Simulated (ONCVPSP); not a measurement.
# Ac (Z = 89) ONCV: all-electron and pseudo phase curves

actinium, optimised norm-conserving Vanderbilt (ONCV), made with ONCVPSP 4.0.1 (PBEsol, scalar-relativistic). Core [Xe] 4f14 5d10, reference 6s2 6p6 6d1 7s2. Waves: 6s+7s: rc 2.60 bohr, ncon 4, nbas 8, qcut 5.4 1/bohr, 2 projectors; 6p: rc 2.55 bohr, ncon 3, nbas 6, qcut 6.6 1/bohr, 2 projectors, debl 1.9 Ha; 6d: rc 4.00 bohr, ncon 4, nbas 8, qcut 3.6 1/bohr, 1 projector; f scattering state at 0.05 Ha: rc 4.10 bohr, ncon 4, nbas 8, qcut 2.6 1/bohr, 1 projector. Local part: polynomial inside 2.40 bohr (lpopt 5, dvloc0 1 Ha). Core correction: Teter function fitted to the true core (icmod 2), fcfact 0.2.

In the f channel the program set the typed energies aside and used 0.000 Ha.

The phase is arctan(r·R′/R) of the radial function R(r), unwrapped; energies in Ha, scanned from -3 to 5 Ha. A pole is an energy at which the radial function vanishes at the test radius. The pseudo phase is shifted by a multiple of π to meet the all-electron one at the reference energy, and phase errors are pseudo minus all-electron; the curves can meet again beyond the range given. Levels narrower than the energy grid can be missing from the lists of poles. Where the grid stepped over a known ghost or core level, its pole and its step of π were put in at the level’s energy.

```
channel  radius (bohr)  reference energy (Ha)      poles, all-electron     poles, pseudo  unbroken range about the reference energy with phases within 0.05 rad  phase error 1 Ha above the reference energy (rad)
      s           2.64                  -0.15              -1.33, 2.63       -1.33, 2.58                                                              below 3.9                                             -0.001
      p           2.59                  -0.74              -0.29, 4.03       -0.29, 3.98                                                        the whole range                                             -0.000
      d           4.06                  -0.08  -2.94, 0.10, 1.59, 3.95  0.10, 1.47, 3.29                                                            -2.9 to 0.5                                             -0.042
      f           4.15                   0.00         0.03, 1.01, 2.66  0.04, 1.99, 3.72                                                             0.0 to 0.1                                             +0.269
```

Phases in the d channel:

```
E (Ha)  all-electron   pseudo
 -2.98         4.598    1.457
 -2.76         1.452    1.452
 -2.54         1.446    1.446
 -2.32         1.439    1.439
 -2.10         1.431    1.431
 -1.88         1.421    1.421
 -1.66         1.409    1.409
 -1.44         1.394    1.394
 -1.22         1.374    1.374
 -1.00         1.346    1.345
 -0.78         1.301    1.300
 -0.56         1.214    1.214
 -0.34         0.948    0.947
 -0.12        -0.878   -0.878
  0.10        -1.571   -1.573
  0.32        -1.807   -1.814
  0.54        -2.336   -2.418
  0.76        -4.056   -4.153
  0.98        -4.479   -4.513
  1.20        -4.605   -4.630
  1.42        -4.673   -4.700
  1.64        -4.723   -4.761
  1.86        -4.771   -4.843
  2.08        -4.835   -5.062
  2.30        -4.962   -6.949
  2.52        -5.552   -7.633
  2.74        -7.370   -7.749
  2.96        -7.656   -7.803
  3.18        -7.743   -7.839
  3.40        -7.789   -7.870
  3.62        -7.819   -7.903
  3.84        -7.843   -7.948
  4.06        -7.865   -8.034
  4.28        -7.888   -8.362
  4.50        -7.915  -10.410
  4.72        -7.954  -10.796
  4.94        -8.024  -10.886
```

Timing: the ONCVPSP run behind this took 6.2 s on one thread (processor not recorded).
